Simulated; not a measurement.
Bond length: PBE against B3LYP (VWN5) for 12 species with C–H bonds (Å; each level at its own relaxed geometries; where no basis is named, def2-TZVP; DFT functionals carry a dispersion term only where D3 is named).

| species | quantity | PBE |
|---|---|---|
| C2H10OSi2 (SMILES C[C@@H]([SiH3])[SiH2]O), singlet | mean C–H bond | 1.102 |
| C2H10Ge2, [CH3][GeH]([CH3])[GeH3] (Cs), singlet | mean C–H bond | 1.098 |
| C2H9FSi2, C[SiH2]C[SiH2]F (C1), singlet | mean C–H bond | 1.101 |
| CH4F2Si (SMILES C[SiH](F)F), singlet | mean C–H bond | 1.100 |
| CH8OSi2 (SMILES C[SiH2][SiH2]O), singlet | mean C–H bond | 1.099 |
| CH6F2Si2 (SMILES FC(F)[SiH2][SiH3]), singlet | mean C–H bond | 1.105 |
| [C3H11OSi]+ (SMILES C[Si](C)(C)[OH2+]), singlet | mean C–H bond | 1.101 |
| GeH2(CH3)2, singlet | mean C–H bond | 1.098 |
| C3H10Ga2 (SMILES CC[CH]([GaH2])[GaH2]), singlet | mean C–H bond | 1.103 |
| C3H10Si (SMILES CC[SiH2]C), singlet | mean C–H bond | 1.101 |
| C2H5NSi (SMILES N[SiH]1C=C1), singlet | mean C–H bond | 1.094 |
| C2H6Cl2Si (SMILES C[Si@H](Cl)CCl), singlet | mean C–H bond | 1.099 |

**Question.** Predict the sign and size of the difference between PBE and B3LYP (VWN5) for these rows.

**Answer.** Over these rows PBE lies above B3LYP (VWN5) in 12 and below it in 0. Mean signed difference +0.008 Å (median +0.008), mean absolute 0.008 Å. Range: +0.007 (C2H10Ge2, [CH3][GeH]([CH3])[GeH3] (Cs), singlet) to +0.010 (CH6F2Si2 (SMILES FC(F)[SiH2][SiH3]), singlet); nearest: C2H10Ge2, [CH3][GeH]([CH3])[GeH3] (Cs), singlet; C2H9FSi2, C[SiH2]C[SiH2]F (C1), singlet; CH4F2Si (SMILES C[SiH](F)F), singlet; CH8OSi2 (SMILES C[SiH2][SiH2]O), singlet; GeH2(CH3)2, singlet.

```tsv
species	quantity	PBE	B3LYP (VWN5)	PBE − B3LYP (VWN5)
C2H10OSi2 (SMILES C[C@@H]([SiH3])[SiH2]O), singlet	mean C–H bond	1.102	1.094	+0.008
C2H10Ge2, [CH3][GeH]([CH3])[GeH3] (Cs), singlet	mean C–H bond	1.098	1.091	+0.007
C2H9FSi2, C[SiH2]C[SiH2]F (C1), singlet	mean C–H bond	1.101	1.094	+0.007
CH4F2Si (SMILES C[SiH](F)F), singlet	mean C–H bond	1.100	1.092	+0.007
CH8OSi2 (SMILES C[SiH2][SiH2]O), singlet	mean C–H bond	1.099	1.092	+0.007
CH6F2Si2 (SMILES FC(F)[SiH2][SiH3]), singlet	mean C–H bond	1.105	1.094	+0.010
[C3H11OSi]+ (SMILES C[Si](C)(C)[OH2+]), singlet	mean C–H bond	1.101	1.093	+0.008
GeH2(CH3)2, singlet	mean C–H bond	1.098	1.091	+0.007
C3H10Ga2 (SMILES CC[CH]([GaH2])[GaH2]), singlet	mean C–H bond	1.103	1.095	+0.008
C3H10Si (SMILES CC[SiH2]C), singlet	mean C–H bond	1.101	1.093	+0.008
C2H5NSi (SMILES N[SiH]1C=C1), singlet	mean C–H bond	1.094	1.085	+0.009
C2H6Cl2Si (SMILES C[Si@H](Cl)CCl), singlet	mean C–H bond	1.099	1.091	+0.008
```

B3LYP (VWN5) is itself an approximate functional, so these are differences between two approximations. How the rows were picked: each rests on the lowest structure that B3LYP (VWN5) found for a species, here main-group singlets alone whose bonds of this kind lie within 0.06 Å of each other, and only if it has the bonds drawn (isomer and cluster sets apart). 64 such values of this class stand on points that pass the checks (modes over 15 cm⁻¹, clear bonding, no singlet with degenerate open orbitals and, where defined, T1 under 0.022 for singlets or 0.03 for open shells and <S²> within 0.1 of the pure value); species with a large T1 in CCSD(T) are not taken. For 62 of them PBE reaches like points (same bonds, angles within 12°, torsions within 30°, angle sums at three-coordinate atoms within 8°) that pass too; the other 2 are left out, so the spread may be understated. These 12, one a species, are a random draw from those not tabulated elsewhere. Differences are taken before rounding.

C3H10Ga2 (SMILES CC[CH]([GaH2])[GaH2]), singlet: The multiplicity was held at 1; other spin states were not compared, and one may lie lower.
